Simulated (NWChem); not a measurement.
```json
[
 {"": "A", "SMILES": "[MgH][SeH]", "formula": "MgH2Se", "geometry optimised at": "PBE-D3(BJ)/def2-SVP"},
 {"": "B", "SMILES": "[F][ZnH]", "formula": "ZnHF", "geometry optimised at": "PBE0/def2-SVP"},
 {"": "C", "SMILES": "[NH3]->[Cu][O]C", "formula": "CH6CuNO", "geometry optimised at": "B3LYP/6-31G* (spherical d)"},
 {"": "D", "SMILES": "[OH][GaH][Cl]", "formula": "GaH2OCl", "geometry optimised at": "PBE0/def2-SVP"}
]
```

**Question.** Rank by dipole moment, lowest first, as NWChem gives it at TPSS/def2-TZVP. Flexible species stand in one conformer each, which need not be the lowest.

**Answer.** A (1.02 D), B (1.95 D), D (2.89 D), C (7.17 D)
